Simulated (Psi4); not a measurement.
Here is a job for Psi4.
```
memory 2 GB

molecule mol {
0 1
  B    -1.143949   -0.031205   -0.143998
  H    -1.484444   -0.528966    0.884459
  H    -1.740837   -0.301008   -1.131104
  F    -0.844442    1.290895   -0.019642
  C     1.377137   -0.389116    0.512450
  O     0.398514   -0.721069   -0.465730
  H     1.086033   -0.736422    1.505858
  H     1.443878    0.696786    0.523096
  H     2.338432   -0.819024    0.226605
  H     0.225732   -1.670150   -0.461003
}

set basis cc-pvdz
set reference rhf
set freeze_core true

energy('dlpno-mp2')
print_variables()
```

Q: Give the number of basis functions at the level Psi4 with DLPNO-MP2/cc-pVDZ.

A: 86

Q: What is the computed nuclear repulsion energy (DLPNO-MP2/cc-pVDZ)?

A: 128.2488 Eh

Q: Give the total energy at the level DLPNO-MP2/cc-pVDZ.

A: -241.010184 Ha
